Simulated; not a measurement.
Isolated molecules relaxed with PBE0-D4/def2-TZVP; ΔE leaves out vibrations. CBS: MP2 limit from def2 TZ/QZ plus the TZ coupled-cluster correction, frozen cores. This one scheme is used for every species. DFT in def2-TZVPP. B3LYP here is the variant with VWN-RPA as its local correlation; programs differ in this. Scalar relativity is left out up to krypton. One conformer a species, not always the lowest.

`C[BH][ZnH]` + `C[SiH3]` → `CB[SiH2]C` + `[ZnH2]`  (formal exchange of groups at a B–Zn bond)

| level | ΔE (kJ/mol) | difference from CCSD(T)/CBS |
| --- | --- | --- |
| r2SCAN-D4 | -8.3 | -5.1 |
| PBE0-D4 | -9.4 | -6.2 |
| B3LYP-D4 | -6.2 | -3.0 |
| r2SCAN | -7.0 | -3.8 |
| PBE0 | -6.0 | -2.8 |
| B3LYP | -0.6 | 2.6 |
| SCS-MP2/def2-TZVPP | -1.5 | 1.7 |
| CCSD/def2-TZVPP | -4.9 | -1.7 |
| MP2/def2-QZVPP | -0.8 | 2.4 |
| HF/CBS(def2) | -4.3 | -1.1 |
| CCSD(T)/CBS | -3.2 | 0 |

Largest T1 diagnostic among the species: 0.016.

The D4 term adds −5.5 kJ/mol with B3LYP and −3.3 kJ/mol with PBE0; it sums over pairs of atoms, weighted by their polarisabilities, and B3LYP, whose exchange is more repulsive, gets the larger term.

Wall-clock times of runs on species here (3 to 13 atoms): PBE0-D4/def2-TZVPP single point (4 runs), 0.7 to 3.1 s each on 2 to 4 threads; CCSD(T)/def2-TZVPP single point (2 runs), 3.9 to 78 s each on 4 threads. They ran on Arm Neoverse V1 or Arm Neoverse V2 (where recorded). Some hosts were shared, and the program was a development build.
